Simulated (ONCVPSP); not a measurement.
How hard is this Rn ONCV potential?

Rn (Z = 86), optimised norm-conserving Vanderbilt (ONCV), made with ONCVPSP 4.0.1 (PBE, scalar-relativistic). Core [Xe] 4f14, reference 5d10 6s2 6p6. Waves: 6s: rc 1.45 bohr, ncon 4, nbas 7, qcut 4.4 1/bohr, 1 projector; 6p: rc 2.00 bohr, ncon 4, nbas 9, qcut 3.3 1/bohr, 2 projectors, debl 1.4 Ha; 5d: rc 1.45 bohr, ncon 3, nbas 7, qcut 11.6 1/bohr, 3 projectors, debl 1.7 Ha. Local part: polynomial inside 1.15 bohr (lpopt 5, dvloc0 0 Ha). Core correction: Teter function fitted to the true core (icmod 2), fcfact 0.5.

In the d channel the program set the typed energies aside and used -1.700, 0.250, 1.950 Ha.

Question: For each optimised wave give the share of its norm inside rc, the residual kinetic energy above qcut (Ha) and the cutoffs (Ha) for errors of 10, 1, 0.1 and 0.01 mHa per electron.

Answer:

```csv
wave,norm inside rc,residual KE,10 mHa,1 mHa,0.1 mHa,0.01 mHa
6s,0.242,1.4e-02,21.5,55.0,75.9,not reached
6p,0.326,5.6e-03,4.2,18.6,61.4,70.5
p projector 2,0.215,2.2e-02,6.6,36.7,84.1,103.7
5d,0.845,4.3e-08,26.4,32.4,37.5,41.6
d projector 2,0.037,3.7e-09,19.8,27.1,32.9,37.8
d projector 3,0.062,1.7e-08,23.3,29.9,35.3,39.8
```

The occupied waves need 55 Ha and 76 Ha for 1 and 0.1 mHa. Note: ghosts flagged at negative energy: s at -293.0 eV, p at -49.6 eV; no localised positive-energy state flagged. A true bound ghost makes a file unfit for plane-wave use.

Timing: the ONCVPSP run behind this needed 3.4 s of wall time on one thread (processor not recorded).
